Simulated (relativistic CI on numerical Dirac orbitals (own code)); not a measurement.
# Calculated levels, Ds CIX

Method of calculation: Dirac-Coulomb-Breit CI, separate exchange-only KLI orbitals for each configuration, a model potential for QED, unscaled Slater integrals (own radial code, finite nucleus).

CI space: 1s², 1s2s, 1s2p, 1s3s, 1s3p, 1s3d, 1s4s, 1s4p, 1s4d, 1s4f, 1s5s, 1s5p, 1s5d, 1s5f, 1s5g, 1s6s, 1s6p, 1s6d, 2s². Levels of other configurations are missing.

| No. | Configuration | Term | J | E (eV) | % | Next component (%) | Lifetime (s) |
| --- | --- | --- | --- | --- | --- | --- | --- |
| 1 | 1s² | ¹S | 0 | 0 | 100 |  |  |
| 2 | 1s2s | ³S | 1 | 147889 | 100 |  | 1.01e-15 |
| 3 | 1s2p | ³P° | 1 | 147940 | 67 | 33 ¹P° | 1.58e-17 |
| 4 | 1s2p | ³P° | 0 | 148203 | 100 |  |  |
| 5 | 1s2s | ¹S | 0 | 148339 | 100 |  |  |
| 6 | 1s2p | ³P° | 2 | 158969 | 100 |  | 5.83e-16 |
| 7 | 1s2p | ¹P° | 1 | 159044 | 67 | 33 ³P° | 1.05e-17 |
| 8 | 1s3s | ³S | 1 | 178839 | 100 |  | 3.19e-16 |
| 9 | 1s3p | ³P° | 1 | 178842 | 67 | 33 ¹P° | 5.60e-17 |
| 10 | 1s3p | ³P° | 0 | 178907 | 100 |  | 1.75e-16 |
| 11 | 1s3s | ¹S | 0 | 178956 | 100 |  | 3.73e-16 |
| 12 | 1s3p | ³P° | 2 | 182131 | 100 |  | 4.76e-16 |
| 13 | 1s3d | ³D | 2 | 182134 | 60 | 40 ¹D | 8.28e-17 |
| 14 | 1s3d | ³D | 1 | 182148 | 100 |  | 8.73e-17 |
| 15 | 1s3p | ¹P° | 1 | 182156 | 67 | 33 ³P° | 3.30e-17 |
| 16 | 1s3d | ³D | 3 | 182847 | 100 |  | 1.10e-16 |
| 17 | 1s3d | ¹D | 2 | 182854 | 60 | 40 ³D | 1.03e-16 |
| 18 | 1s4s | ³S | 1 | 189127 | 100 |  | 5.32e-16 |
| 19 | 1s4p | ³P° | 1 | 189127 | 67 | 33 ¹P° | 1.34e-16 |
| 20 | 1s4p | ³P° | 0 | 189151 | 100 |  | 3.17e-16 |
| 21 | 1s4s | ¹S | 0 | 189173 | 100 |  | 5.95e-16 |
| 22 | 1s4p | ³P° | 2 | 190484 | 100 |  | 7.63e-16 |
| 23 | 1s4d | ³D | 2 | 190486 | 60 | 40 ¹D | 1.85e-16 |
| 24 | 1s4d | ³D | 1 | 190492 | 100 |  | 1.97e-16 |
| 25 | 1s4p | ¹P° | 1 | 190495 | 67 | 33 ³P° | 7.59e-17 |
| 26 | 1s4f | ³F° | 3 | 190790 | 57 | 43 ¹F° | 4.54e-16 |
| 27 | 1s4d | ³D | 3 | 190791 | 100 |  | 2.52e-16 |
| 28 | 1s4f | ³F° | 2 | 190793 | 100 |  | 4.55e-16 |
| 29 | 1s4d | ¹D | 2 | 190794 | 60 | 40 ³D | 2.32e-16 |
| 30 | 1s4f | ³F° | 4 | 190931 | 100 |  | 4.92e-16 |
| 31 | 1s4f | ¹F° | 3 | 190933 | 57 | 43 ³F° | 4.92e-16 |
| 32 | 1s5p | ³P° | 1 | 193676 | 67 | 33 ¹P° | 2.65e-16 |
| 33 | 1s5s | ³S | 1 | 193677 | 100 |  | 9.10e-16 |
| 34 | 1s5p | ³P° | 0 | 193688 | 100 |  | 5.58e-16 |
| 35 | 1s5s | ¹S | 0 | 193699 | 100 |  | 9.96e-16 |
| 36 | 1s5p | ³P° | 2 | 194357 | 100 |  | 1.25e-15 |
| 37 | 1s5d | ³D | 2 | 194358 | 60 | 40 ¹D | 3.51e-16 |
| 38 | 1s5d | ³D | 1 | 194361 | 100 |  | 3.75e-16 |
| 39 | 1s5p | ¹P° | 1 | 194363 | 67 | 33 ³P° | 1.47e-16 |
| 40 | 1s5f | ³F° | 3 | 194514 | 57 | 43 ¹F° | 8.58e-16 |
| 41 | 1s5d | ³D | 3 | 194514 | 100 |  | 4.82e-16 |
| 42 | 1s5f | ³F° | 2 | 194515 | 100 |  | 8.58e-16 |
| 43 | 1s5d | ¹D | 2 | 194516 | 60 | 40 ³D | 4.40e-16 |
| 44 | 1s5g | ³G | 4 | 194587 | 55 | 45 ¹G | 1.56e-15 |
| 45 | 1s5f | ³F° | 4 | 194587 | 100 |  | 9.34e-16 |
| 46 | 1s5g | ³G | 3 | 194587 | 100 |  | 1.56e-15 |
| 47 | 1s5f | ¹F° | 3 | 194588 | 57 | 43 ³F° | 9.34e-16 |
| 48 | 1s5g | ³G | 5 | 194629 | 100 |  | 1.62e-15 |
| 49 | 1s5g | ¹G | 4 | 194630 | 55 | 45 ³G | 1.62e-15 |
| 50 | 1s6p | ³P° | 1 | 196065 | 67 | 33 ¹P° | 4.61e-16 |
| 51 | 1s6s | ³S | 1 | 196066 | 100 |  | 1.48e-15 |
| 52 | 1s6p | ³P° | 0 | 196072 | 100 |  | 9.11e-16 |
| 53 | 1s6s | ¹S | 0 | 196078 | 100 |  | 1.59e-15 |
| 54 | 1s6p | ³P° | 2 | 196453 | 100 |  | 1.98e-15 |
| 55 | 1s6d | ³D | 2 | 196454 | 60 | 40 ¹D | 5.98e-16 |
| 56 | 1s6d | ³D | 1 | 196455 | 100 |  | 6.41e-16 |
| 57 | 1s6p | ¹P° | 1 | 196456 | 67 | 33 ³P° | 2.52e-16 |
| 58 | 1s6d | ³D | 3 | 196544 | 100 |  | 8.23e-16 |
| 59 | 1s6d | ¹D | 2 | 196545 | 60 | 40 ³D | 7.50e-16 |

Energies count from the lowest computed level; ° marks odd parity; lifetimes are radiative, by E1, M1, E2, M2 decay to levels of this space only; some are left blank where a channel outside the calculation adds to the decay or the decay crosses a small, uncertain gap.

The mean weight of the leading LS term, summed over parents, in these 59 levels is 84 %, and that of the leading jj configuration (from the same eigenvectors) 100 %, so jj coupling describes them better and the LS labels are nominal.

At this charge energies of transitions that change n are usually good to better than 1 %, and those within a shell (Δn = 0) to a few per cent.

LS names give the leading component of a level, which can be under half, so a name can repeat, a term be missing and a line seem to break the LS rules.

A run of the calculation behind this took 3.4 s of wall time on one thread (processor not recorded).
